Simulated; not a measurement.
Reactions of `CB(N)CCl`.

Isolated molecules relaxed with PBE0-D4/def2-TZVP; ΔE leaves out vibrations. CCSD(T)/CBS adds triple-zeta CCSD(T) − MP2 to the extrapolated MP2 energy (def2 sets, frozen cores). This one scheme is used for every species, atoms too. Functionals use def2-TZVPP. Open shells (•) are unrestricted, without spin–orbit coupling. Spin–orbit coupling would lower the free atoms: a little for Cl. For Ga, Ge outer-core shells are correlated without core-valence functions, so the limit isn't a true one: a few kJ/mol of doubt a bond, and 10 to 20 or more in all where bonds break to atoms. Scalar relativity is left out up to krypton. One conformer a species, not always the lowest.

| reaction | CCSD(T)/CBS(def2) (kcal/mol) |
| --- | --- |
| `CB(N)CCl` → `CNB(C)Cl` | -20.2 |
| `CB(N)CCl` + H₂S → `CB(S)CCl` + NH₃ | 8.4 |
| `CB(N)CCl` → `[CH2]` (triplet) + `CB(N)Cl` | 76.4 |
| `CB(N)CCl` + CH₃OH → `COB(C)N` + `CCl` | ? |
| `CB(N)CCl` → `[CH2]B(C)N`• + Cl• | ? |
| `CB(N)CCl` + CH₄ → `CB(C)CCl` + NH₃ | 31.2 |
| `CB(N)CCl` + H₂ → `CB(C)N` + HCl | -20.6 |
| `CB(N)CCl` + H–F → `CB(F)CCl` + NH₃ | ? |
| `CB(N)CCl` + `[GaH3]` → `C[B](N)[GaH2]` + `CCl` | 4.3 |
| `CB(N)CCl` + `[SiH3][SiH2][SiH2][GeH3]` → `CB(N)[SiH2][SiH3]` + `ClC[SiH2][GeH3]` | 8.9 |

(1) Fill in the missing values. (Best estimate.)

Largest T1 diagnostic: 0.013, for `[CH2]B(C)N`•.

Answers

(1) The calculation gave: `CB(N)CCl` + CH₃OH → `COB(C)N` + `CCl`: -26.8 kcal/mol; `CB(N)CCl` → `[CH2]B(C)N`• + Cl•: +81.8 kcal/mol; `CB(N)CCl` + H–F → `CB(F)CCl` + NH₃: -2.6 kcal/mol.

Wall-clock times of runs on species here (2 to 15 atoms): PBE0-D4/def2-TZVPP single point (23 runs), 0.05 to 12 s each on 2 to 8 threads; CCSD(T)/def2-TZVPP single point (23 runs), 0.1 s to 16 min each on 2 to 8 threads, plus one NVIDIA H100 GPU for 2 of the runs. They ran on various AMD EPYC, Arm Neoverse and Intel Xeon processors (where recorded). Some hosts and some GPUs were shared, so the times are rough. The program was a development build.
